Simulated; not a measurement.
Program: an electronic-structure code. Geometries: PBE0-D4/def2-TZVP. ΔE: electronic, gas phase. CCSD(T)/CBS adds triple-zeta CCSD(T) − MP2 to the extrapolated MP2 energy (def2 sets, frozen cores). This one scheme is used for every species. DFT in def2-TZVPP. def2 core potentials past Kr. For Sn outer-core shells are correlated without core-valence functions, which leaves a few kJ/mol of doubt a bond.

`[F][Sn]([F])([F])[Cl]` + `CB(Cl)Cl` → `[CH3][Sn]([F])([F])[F]` + `ClB(Cl)Cl`  (redistribution)

`[F][Sn]([F])([F])[Cl]`:

Cartesian coordinates in Å:
```
F -0.009 0.488 1.831
Sn 0.025 -0.016 0.019
F 1.742 0.386 -0.638
F -0.169 -1.887 -0.042
Cl -1.589 1.030 -1.170
```

`CB(Cl)Cl`:

Z-matrix (Å, degrees):
```
C
B 1 1.552
H 1 1.098 2 107.7
H 1 1.091 2 112.5 3 117.4
H 1 1.091 2 112.5 3 -117.5
Cl 2 1.751 1 121.2 3 -88.9
Cl 2 1.751 1 121.2 3 89.1
```

`[CH3][Sn]([F])([F])[F]`:

Cartesian coordinates in Å:
```
C 0.856 -0.727 -0.460
Sn -0.627 0.532 0.336
F -0.025 2.288 0.733
F -2.123 0.795 -0.802
F -1.379 -0.085 1.966
H 1.213 -0.294 -1.393
H 1.669 -0.803 0.260
H 0.416 -1.706 -0.640
```

`ClB(Cl)Cl`:

Cartesian coordinates in Å:
```
Cl -1.443 -0.503 0.825
B 0.000 0.000 0.000
Cl 1.393 -1.038 -0.024
Cl 0.050 1.541 -0.801
```

```
             level  ΔE (kcal/mol)
            B2PLYP           -1.5
RPA@PBE/def2-TZVPP           -2.5
```

What does CCSD(T)/CBS give? (Best estimate.)

The program gave: -1.2 kcal/mol. The listed levels differ from it by -0.3, -1.3 kcal/mol.

Largest T1 diagnostic among the species: 0.014.

In def2-TZVPP, CCSD(T) changes the Hartree–Fock value by −5.2 kcal/mol (the triples alone add −0.6 kcal/mol) and MP2 changes it by −6.5 kcal/mol. Leaving LDA and LC-ωPBE aside and taking each functional with its dispersion term where it has one, the values, not all of them listed here, spread over 3.6 kcal/mol, from PBE-D4 to B97M-V. LDA lies −1.2 kcal/mol from PBE without D4. At CCSD(T), def2-SVP lies −1.2 kcal/mol from the extrapolated value and def2-TZVPP −0.8 kcal/mol.

CCSD(T)/CBS has its own doubt, a few kJ/mol and more with outer-core shells, so smaller differences from it don't rank the levels.

Wall times of runs on species here (4 to 8 atoms): PBE-D4/def2-TZVPP single point (4 runs), 1.3 to 1.7 s each; LC-wPBE/def2-TZVPP single point (3 runs), 1.4 to 1.5 s each; CCSD(T)/def2-SVP single point (4 runs), 0.55 to 5.5 s each; B97M-V/def2-TZVPP single point (4 runs), 4 to 5.5 s each; CCSD(T)/def2-TZVPP single point (4 runs), 6.5 s to 2.1 min each; PBE0-D4/def2-TZVP vibrational analysis (4 runs), 16 to 86 s each. They ran on 4 threads of Arm Neoverse V1 or Arm Neoverse V2 (where recorded). Some hosts were shared with other jobs. The program was a development build.
